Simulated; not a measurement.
C$_{3}$H$_{9}$BO, SMILES `CC(C)BO`. Total charge 0; spin multiplicity 1.

```xyz
14

C    -0.3352   -1.4628   -0.1008
C     0.0277   -0.0355    0.3147
C     1.4774    0.2771   -0.0621
B    -0.9416    0.9898   -0.3826
O    -1.7647    1.8296    0.2879
H    -1.3516   -1.7332    0.1978
H     0.3483   -2.1878    0.3521
H    -0.2682   -1.5802   -1.1863
H    -0.0668    0.0385    1.4085
H     2.1639   -0.4451    0.3908
H     1.7822    1.2750    0.2647
H     1.6160    0.2286   -1.1461
H    -0.9912    1.0690   -1.5815
H    -1.6963    1.7369    1.2430
```

(1) What are the harmonic wavenumbers in cm⁻¹ at PBE0-D4/def2-TZVP (finite differences of forces, unscaled)? (An estimate is asked.)

(2) Is this a minimum?

(3) Give the ideal-gas thermochemistry at 298.15 K and 1 bar (rigid rotor, harmonic oscillator; point group Cs, symmetry number 1).

(4) And at 400, 500, 600, 800 and 1000 K?

Answers

(1) Computed: 40, 212, 219, 258, 298, 315, 469, 695, 814, 905, 924, 924, 982, 988, 1095, 1104, 1175, 1207, 1270, 1322, 1388, 1404, 1427, 1478, 1484, 1497, 1503, 2581, 2994, 3033, 3034, 3102, 3103, 3110, 3112, 3850.

(2) Yes, all 36 modes are real.

(3) Zero-point energy 318.9 kJ/mol; H(298) − E = 339.4 kJ/mol; entropy 337.5 J/(mol·K), of which translation 162.2, rotation 108.9, vibration 66.5; G(298) − E = 238.8 kJ/mol. Modes under 100 cm⁻¹ are hindered rotations or soft bends, so the harmonic entropy is rough.

(4) 
```json
{"T (K)": "400", "H − E (kJ/mol)": "351.8", "S (J/mol/K)": "372.9", "G − E (kJ/mol)": "202.6"}
{"T (K)": "500", "H − E (kJ/mol)": "366.6", "S (J/mol/K)": "405.8", "G − E (kJ/mol)": "163.7"}
{"T (K)": "600", "H − E (kJ/mol)": "383.7", "S (J/mol/K)": "437.0", "G − E (kJ/mol)": "121.5"}
{"T (K)": "800", "H − E (kJ/mol)": "423.5", "S (J/mol/K)": "494.1", "G − E (kJ/mol)": "28.3"}
{"T (K)": "1000", "H − E (kJ/mol)": "469.1", "S (J/mol/K)": "544.8", "G − E (kJ/mol)": "-75.7"}
```

Wall times of runs on this molecule (14 atoms): PBE0-D4/def2-TZVP relaxation, 48 s; PBE0-D4/def2-TZVP vibrational analysis, 3.2 min. They ran on 4 threads of Arm Neoverse V1. The hosts were shared, so the times are rough. The program was a development build.
